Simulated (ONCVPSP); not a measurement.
Cutoff test, polonium (Po), ONCV

```json
{
 "Element": "polonium (Po)",
 "Generator": "ONCVPSP 4.0.1",
 "Type": "optimised norm-conserving Vanderbilt (ONCV)",
 "Functional": "PBE",
 "Relativity": "scalar-relativistic",
 "Frozen core": "[Xe] 4f14",
 "Valence charge": "16",
 "Reference configuration": "5d10 6s2 6p2.5 (charge +1.5)",
 "Partial waves": "6s: rc 1.65 bohr, ncon 4, nbas 7, qcut 3.3 1/bohr, 1 projector; 6p: rc 1.85 bohr, ncon 4, nbas 8, qcut 3.8 1/bohr, 2 projectors, debl 3.1 Ha; 5d: rc 1.15 bohr, ncon 4, nbas 8, qcut 8.4 1/bohr, 3 projectors, debl 3.6 Ha",
 "Local potential": "polynomial inside 1.15 bohr (lpopt 5, dvloc0 0 Ha)",
 "Core correction": "polynomial model core, fcfact 0.7"
}
```

For each optimised wave give the share of its norm inside rc, the residual kinetic energy above qcut (Ha) and the cutoffs (Ha) for errors of 10, 1, 0.1 and 0.01 mHa per electron.

```json
{"wave": "6s", "norm inside rc": "0.309", "residual KE": "1.0e-02", "10 mHa": "5.5", "1 mHa": "14.7", "0.1 mHa": "40.9", "0.01 mHa": "61.6"}
{"wave": "6p", "norm inside rc": "0.202", "residual KE": "1.1e-03", "10 mHa": "3.9", "1 mHa": "10.2", "0.1 mHa": "55.7", "0.01 mHa": "73.3"}
{"wave": "p projector 2", "norm inside rc": "0.090", "residual KE": "4.6e-02", "10 mHa": "38.1", "1 mHa": "75.4", "0.1 mHa": "88.3", "0.01 mHa": "129.0"}
{"wave": "5d", "norm inside rc": "0.534", "residual KE": "2.7e-04", "10 mHa": "22.2", "1 mHa": "27.2", "0.1 mHa": "97.5", "0.01 mHa": "174.1"}
{"wave": "d projector 2", "norm inside rc": "0.045", "residual KE": "5.3e-05", "10 mHa": "20.1", "1 mHa": "25.6", "0.1 mHa": "31.1", "0.01 mHa": "145.2"}
{"wave": "d projector 3", "norm inside rc": "0.032", "residual KE": "3.7e-04", "10 mHa": "22.9", "1 mHa": "29.7", "0.1 mHa": "115.5", "0.01 mHa": "265.5"}
```

The occupied waves need 27 Ha and 97 Ha for 1 and 0.1 mHa. Note: ghosts flagged at negative energy: s at -308.4 eV, p at -24.6 eV; GHOST(+) flags only above 600 eV. A true bound ghost makes a file unfit for plane-wave use. 2 of 4 tests not solved or not reliable.

Cost: the ONCVPSP run behind this took 6.1 s (wall time) on one thread (processor not recorded).
